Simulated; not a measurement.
Compare A (`[CH3][AlH][GeH2][CH3]`) with its isomer B (`[CH3][AlH][CH2][GeH3]`).

Gas-phase electronic energies from the program, PBE0-D4/def2-TZVP geometries. CCSD(T)/CBS is the MP2 limit (def2-TZVPP, def2-QZVPP) plus CCSD(T) − MP2 in def2-TZVPP, frozen cores. DFT in def2-TZVPP. B3LYP here is the variant with VWN-RPA as its local correlation; programs differ in this. For Ge outer-core shells are correlated without core-valence functions, which leaves a few kJ/mol of doubt a bond. Scalar relativity is left out up to krypton. One conformer a species, not always the lowest.

Which is lower in electronic energy at CCSD(T)/CBS, and by how much? (An estimate is asked.)

Computed: A, by 3.0 kcal/mol.

Give E(B) − E(A) in kcal/mol with B2PLYP, PBE0-D4, r2SCAN-D4, B3LYP-D4, MP2/def2-TZVPP, PBE-D4, ωB97M-V. (An estimate is asked.)

The program gave: B2PLYP 3.3, PBE0-D4 4.5, r2SCAN-D4 3.4, B3LYP-D4 3.7, MP2/def2-TZVPP 2.0, PBE-D4 5.0, ωB97M-V 2.4. None reverses the order clearly.

Largest T1 diagnostic: 0.011.

Wall times of runs on species here (13 atoms): PBE-D4/def2-TZVPP single point (2 runs), 3.2 to 3.3 s each; CCSD(T)/def2-TZVPP single point (2 runs), 4.2 to 4.6 min each. They ran on 4 threads of Arm Neoverse V1. The hosts were shared with other jobs. The program was a development build.
